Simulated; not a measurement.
The gradient vanishes at this geometry of tellurium hexafluoride.

```xyz
7

F     -0.4361    -1.2902    -1.2750
Te     0.0000     0.0000     0.0000
F      1.8087    -0.2112    -0.4051
F      0.1360    -1.3307     1.3004
F     -0.1359     1.3309    -1.3002
F      0.4362     1.2903     1.2749
F     -1.8087     0.2110     0.4052
```
Charge 0, spin multiplicity 1.

Is this stationary point a minimum or a saddle point for PBE/def2-TZVP with def2 ECPs, unrestricted? Give the evidence from the Hessian.

Minimum. Harmonic wavenumbers (cm⁻¹): 181, 181, 181, 284, 284, 284, 298, 298, 298, 616, 616, 627, 684, 684, 684. No other multiplicity that converged ends lower. At this point <S²> = 0.00. Spin–orbit coupling is left out, which matters for heavy atoms.
